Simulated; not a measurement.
Input and output for Ag(PMe2H)H (C2H8AgP).

```yaml
crystal:
  periodic: [false, false, false]
  atoms:
    - {symbol: Ag, position_ang: [-0.772925, 0.156183, -2.474590]}
    - {symbol: P, position_ang: [-0.505610, 0.107612, -0.068672]}
    - {symbol: C, position_ang: [0.045210, -1.485177, 0.654223]}
    - {symbol: C, position_ang: [0.651274, 1.340520, 0.641557]}
    - {symbol: H, position_ang: [-1.670023, 0.360734, 0.704947]}
    - {symbol: H, position_ang: [-0.680849, -2.269148, 0.395495]}
    - {symbol: H, position_ang: [0.149525, -1.429657, 1.747553]}
    - {symbol: H, position_ang: [1.012536, -1.760808, 0.209358]}
    - {symbol: H, position_ang: [1.645731, 1.191374, 0.196090]}
    - {symbol: H, position_ang: [0.310111, 2.351020, 0.374648]}
    - {symbol: H, position_ang: [0.725651, 1.256554, 1.735524]}
    - {symbol: H, position_ang: [-0.910650, 0.180783, -4.116124]}
basis:
  gaussian: {orbitals: def2-mTZVPP}
hamiltonian: {xc: {name: wB97M-V}}
output: {forces: true}
```

```sh
$ dft run in.yaml --threads 4 --pin off --events-out ev --progress --plain --max-ram 3916MiB
```

Output, abridged:

```
Functional definition: wB97M-V
1377 factors; integrals over basis functions are off by at most 1.3e-3 eV
340 factors; integrals over basis functions are off by at most 1.6e-5 eV
mean field evaluation 1: about -15485.6109 eV, gradient 4.6e1 eV
mean field evaluation 2: about -15485.9764 eV, gradient 5.3e1 eV
mean field evaluation 4: about -15489.9819 eV, gradient 2.0e0 eV
mean field evaluation 8: about -15490.0961 eV, gradient 1.2e-1 eV
mean field evaluation 16: about -15490.0962 eV, gradient 1.1e-4 eV
mean field -15490.09616985 eV, -569.2505346778 hartree, gradient 3.6e-5 eV, S^2 0.000000; 0 other end points of the search recorded, 0 dependent functions left out
reference -15490.09623040 eV, -569.2505369027 hartree; 27, 27 occupied and 111, 111 virtual orbitals, 1377 factors
Total energy: -15490.09623040 eV, -569.2505369027 hartree
Atom 0 at    -0.772925     0.156183    -2.474590 Å, force    -0.005919     0.000931    -0.036114 eV/Å
Atom 1 at    -0.505610     0.107612    -0.068672 Å, force    -0.242146     0.052426     0.136469 eV/Å
Atom 2 at     0.045210    -1.485177     0.654223 Å, force     0.100073    -0.248127     0.126105 eV/Å
Atom 3 at     0.651274     1.340520     0.641557 Å, force     0.193456     0.186788     0.124717 eV/Å
Atom 4 at    -1.670023     0.360734     0.704947 Å, force     0.224493    -0.048552    -0.132773 eV/Å
Atom 5 at    -0.680849    -2.269148     0.395495 Å, force     0.209668     0.213365     0.080473 eV/Å
Atom 6 at     0.149525    -1.429657     1.747553 Å, force    -0.026291    -0.016844    -0.320455 eV/Å
Atom 7 at     1.012536    -1.760808     0.209358 Å, force    -0.266132     0.070483     0.134137 eV/Å
Atom 8 at     1.645731     1.191374     0.196090 Å, force    -0.271754     0.045915     0.134550 eV/Å
Atom 9 at     0.310111     2.351020     0.374648 Å, force     0.103962    -0.280183     0.083077 eV/Å
Atom 10 at     0.725651     1.256554     1.735524 Å, force    -0.017480     0.023591    -0.320803 eV/Å
Atom 11 at    -0.910650     0.180783    -4.116124 Å, force    -0.001929     0.000207    -0.009384 eV/Å
Dipole moment:     0.285471    -0.056072     1.485468 e Å
```

It took 19 s on 4 threads of Intel Xeon on a shared host.

In the def2 sets Ag takes a core potential; there is no spin–orbit coupling.
